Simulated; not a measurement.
Basis sets compared for InCl2(CCH) (C2HCl2In). Charge 0, multiplicity 1. Geometry r2SCAN-D4/def2-SVP. The program on 4 threads of Arm Neoverse V2 on a shared host; times are rough, and most runs start from earlier orbitals.

```xyz
6

In    0.693   -0.898    0.391
Cl    0.981   -1.365    2.657
Cl    1.854   -2.323   -1.042
C    -0.497    0.651   -0.289
C    -1.205    1.565   -0.683
H    -1.827    2.371   -1.034
```

In the def2 sets In takes a core potential; there is no spin–orbit coupling.

Binding counts from free atoms (In doublet, Cl doublet, C triplet, H doublet) in the same basis, without a counterpoise term.

```csv
level,functions,energy (Eh),HOMO (eV),LUMO (eV),binding per atom (eV),wall time
PBE-D4/def2-SVP,95,-1186.5515,-7.40,-2.84,3.83,0.75 s
PBE0-D4/def2-SVP,95,-1186.6320,-8.74,-2.03,3.74,1.1 s
```

Q: Estimate the rows for PBE-D4/def2-TZVP, PBE0-D4/def2-TZVP.

A: 
```json
{"level": "PBE-D4/def2-TZVP", "functions": "192", "energy (Eh)": "-1186.9689", "HOMO (eV)": "-7.57", "LUMO (eV)": "-3.04", "binding per atom (eV)": "3.82", "wall time": "2 s"}
{"level": "PBE0-D4/def2-TZVP", "functions": "192", "energy (Eh)": "-1187.0439", "HOMO (eV)": "-8.80", "LUMO (eV)": "-2.14", "binding per atom (eV)": "3.73", "wall time": "2.4 s"}
```
